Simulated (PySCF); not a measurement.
Vertical excitation energies

C₃H₁₁ClSi₃.
SMILES: `[SiH3][C@@H]1CC[Si@@H]1[SiH2]Cl`

Computed, not measured: PySCF, TDDFT B3LYP/def2-SVPD, vertical, gas phase, core orbitals frozen in the response. One conformer (not necessarily the lowest) at the GFN2-xTB geometry, without solvent, vibrations or thermal averaging. Torsions of this conformer, `[SiH3:1][C@@H:2]1[CH2:3][CH2:4][Si@@H:5]1[SiH2:6][Cl:7]`: C4–Si5–Si6–Cl7 174°.

```tsv
state	E (eV)	E (kJ/mol)	λ (nm)	f	main configurations (H = HOMO, L = LUMO)
S1	5.56	537	222.8	0.017	H→L (94%)
S2	5.83	563	212.6	0.041	H-1→L (88%)
S3	5.99	578	207.1	0.0052	H→L+1 (86%), H-1→L+1 (8%)
S4	6.18	596	200.7	0.028	H-1→L+1 (79%), H-2→L (14%)
S5	6.38	615	194.4	0.037	H-2→L (78%), H-1→L+1 (10%)
S6	6.60	636	188.0	0.0040	H-3→L (95%)
S7	6.76	652	183.5	0.0063	H-2→L+1 (92%)
S8	6.93	668	179.0	0.029	H-4→L (83%)
```

Triplets (Tamm–Dancoff): T1 5.05 eV, H→L (96%); T2 5.31 eV, H-1→L (81%), H-1→L+1 (10%); T3 5.52 eV, H→L+1 (90%).

The lowest singlet comes at 223 nm (537 kJ/mol) in the ultraviolet; it is weak; its leading configuration is HOMO→LUMO (94%). The most intense listed level is S2 at 5.83 eV (213 nm, f = 0.041), 0.27 eV above S1. Löwdin shares by element: HOMO silicon 34% or more, chlorine 19%, carbon 14% or more (atoms not listed hold the other 33%); LUMO silicon 51% or more, chlorine 12%, hydrogen 7% or more (atoms not listed hold the other 31%). The oscillator strengths of these states sum to 0.167; summed over the whole spectrum of an exact calculation they would give the number of electrons, 88 (Thomas–Reiche–Kuhn). The listed states span 1.36 eV, and the widest gap between neighbours is 0.27 eV (S1 to S2). Weighted by f, the mean energy of these states is 6.23 eV. No computed singlet lies in the visible range (380 to 750 nm); the lowest, at 223 nm, stands 2.30 eV above its violet end (3.26 eV). Only the lowest 8 singlets were computed, as vertical energies without vibronic structure.

The TDDFT B3LYP/def2-SVPD run behind this (18 atoms in its input) needed 1.7 min of wall time on one thread of Arm Neoverse N1, with a peak memory of 1.1 GiB. The host was shared with other jobs, which can slow a run.
